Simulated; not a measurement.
Species: the phosphorus ion P4+. Configuration: [He] 2p6 3s1 3d2 (not the ground configuration).

Method: scalar-relativistic Kohn-Sham, exchange-only LDA, spin-polarised, spherical densities, finite nucleus; open shells are filled with parallel spins first; Fermi nuclear charge, rms radius 3.1889 fm; computed with a radial shooting solver on a logarithmic mesh with Libxc functionals.

Energy parts (eV):
total: -8716.743
kinetic: 8755.556
electron-nucleus: -19979.640
Hartree: 2988.857
exchange: -481.516

Orbitals (lengths in bohr, moments of r in powers of bohr; <r^-3> diverges for s and p1/2; r(max) is where P^2 peaks; r(90%) holds 90 % of the orbital's charge):
| orbital | occ. | eigenvalue (eV) | r(90%) | r(max) | <r^-3> | <r^4> |
|---|---|---|---|---|---|---|
| 1s up | 1 | -2198.090 | 0.185 | 0.06776 | - | 0.0005406 |
| 1s down | 1 | -2197.754 | 0.185 | 0.06776 | - | 0.0005406 |
| 2p up | 3 | -223.6150 | 0.750 | 0.3404 | 71.31 | 0.1358 |
| 2p down | 3 | -222.2487 | 0.742 | 0.3397 | 72.08 | 0.1292 |
| 3s up | 1 | -70.0457 | 2.12 | 1.303 | - | 8.572 |
| 3s down | 0 | -61.1001 | 2.15 | 1.287 | - | 9.132 |
| 3d up | 2 | -42.4550 | 2.44 | 1.303 | 0.9522 | 14.58 |
| 3d down | 0 | -34.2592 | 2.60 | 1.264 | 0.9789 | 18.95 |

The highest occupied level is 3d up at -42.455 eV. The configuration is held as typed, so some empty levels lie below it. The spin density at the nucleus is 14.41 e/bohr^3 (1s 0.20, 3s 14.21). The electron density at the nucleus is 2218 e/bohr^3 (large components only). Spin moment in Bohr magnetons: 3. Summed over all electrons, <r^2> = 9.715 bohr^2, which gives a Langevin (diamagnetic) susceptibility term of -7.69 x 10^-6 cm^3/mol.

Run time: the calculation behind this took 0.06 s on one thread (processor not recorded).
